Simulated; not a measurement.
The gradient vanishes at this geometry of Se2H2.

```xyz
4

Se    -0.7381     0.0000    -1.2074
Se    -0.7381     0.0000     1.2074
H      0.7381     0.0000    -1.3087
H      0.7381     0.0000     1.3087
```
Charge 0, spin multiplicity 1.

Q: Is this stationary point a minimum or a saddle point for PBE-D3(BJ)/def2-TZVP, restricted? Give the evidence from the Hessian.

A: First-order saddle, 389i cm⁻¹. Harmonic wavenumbers (cm⁻¹): 389i, 271, 641, 707, 2360, 2374. The lowest imaginary mode moves mainly H4, H3. Stepping along it and relaxing lowers the energy by 6.71 kcal/mol: the network is kept, and the end is a twisted (dihedral 90°) chain H–Se–Se–H, SMILES [SeH][SeH] (that point against this one: Se–Se 2.35 against 2.41 Å; H–Se–Se–H torsions 90° against 0°), and the point group is then C2 (minimum). The finite-difference Hessian keeps the D3 coordination weights fixed.
